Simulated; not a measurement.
Born–Oppenheimer molecular dynamics of ClH₅N₂Si (9 atoms, charge 0, multiplicity 1). It goes on from the last frame of an earlier run, with new velocities.

All numbers below come from an electronic-structure code, RKS B3LYP-D4/def2-SVP.

```yaml
ensemble: NVT, Langevin thermostat
time_step: 0.5 fs
steps_asked: 100
set_temperature: 300 K
friction: 0.02 /fs
seed: 809157
```

First frame:

```xyz
9
Properties=species:S:1:pos:R:3
Si 0.111 0.128 0.108
N -0.023 -0.160 1.775
H 0.193 -1.124 1.940
H 0.794 0.308 2.096
N 1.682 -0.044 -0.541
H 2.553 -0.014 -0.043
H 1.725 0.515 -1.265
H -0.525 1.452 -0.403
Cl -1.125 -1.477 -0.703
```

Problem. What does the run give?

Solution. All steps were run.

```
steps done                                               : 100
time covered                                             : 50 fs
mean temperature over the second half                    : 363 K
spread of the potential energy over the second half      : 4.9 meV per atom
mean potential energy of the second half above the start : -75.4 meV per atom
```

The mean temperature of the second half is 21 % above the set value. A run of 0.05 ps of so small a system gives no equilibrium averages.

Problem. What happens to the structure?

Solution. The same pairs are bonded in the first frame and the last. Pairs count as bonded within 1.25 times the sum of covalent radii (0.12 Å more for H–H). Another seed would give other details.

Problem. How do temperature and energy run in time?

Solution. 
| time (fs) | T (K) | potential energy less start (eV) |
| --- | --- | --- |
| 0.0 | 267 | 0.000 |
| 2.5 | 503 | -0.352 |
| 5.0 | 363 | -0.213 |
| 7.5 | 639 | -0.547 |
| 10.0 | 649 | -0.572 |
| 12.5 | 622 | -0.594 |
| 15.0 | 545 | -0.576 |
| 17.5 | 505 | -0.604 |
| 20.0 | 506 | -0.661 |
| 22.5 | 391 | -0.513 |
| 25.0 | 452 | -0.628 |
| 27.5 | 434 | -0.637 |
| 30.0 | 539 | -0.728 |
| 32.5 | 435 | -0.662 |
| 35.0 | 466 | -0.759 |
| 37.5 | 309 | -0.595 |
| 40.0 | 307 | -0.668 |
| 42.5 | 224 | -0.643 |
| 45.0 | 220 | -0.675 |
| 47.5 | 271 | -0.713 |
| 50.0 | 335 | -0.752 |

Time of the run: 5.7 min on 1 thread of Arm Neoverse V1, on a shared host, peak memory 0.17 GiB.
